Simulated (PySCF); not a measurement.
Rn²⁺: excitation energy

Rn²⁺ [Xe] 4f14 5d10 6s2 6p4 (3P) → Rn²⁺ [Xe] 4f14 5d10 6s1 6p5 (3P), as a difference of total energies. Computed with PySCF 2.14 in x2c-QZVPPall (16s10p9d6f1g, 142 functions), with scalar relativity by spin-free X2C-1e. Correlated levels: valence: [Xe] 4f14 5d10 frozen; valence and next inner shell: [Kr] 4d10 4f14 frozen. The calculations carry no spin-orbit coupling.

```csv
method,excitation energy (eV)
UHF,16.576
LDA,15.529
PBE,15.447
PBE0,15.763
r2SCAN,15.678
ROHF,16.583
MP2 (valence),15.587
SCS-MP2 (valence),15.439
MP2 (valence and next inner shell),15.365
SCS-MP2 (valence and next inner shell),15.228
```

How much does correlation contribute at MP2 (valence and next inner shell)?

15.365 − (16.576) = -1.211 eV, measured against UHF.

Spin-orbit coupling is strong in these open shells (close to jj coupling). The scalar numbers leave it out and a first-order estimate fails, so it can dominate the gap to the real levels.
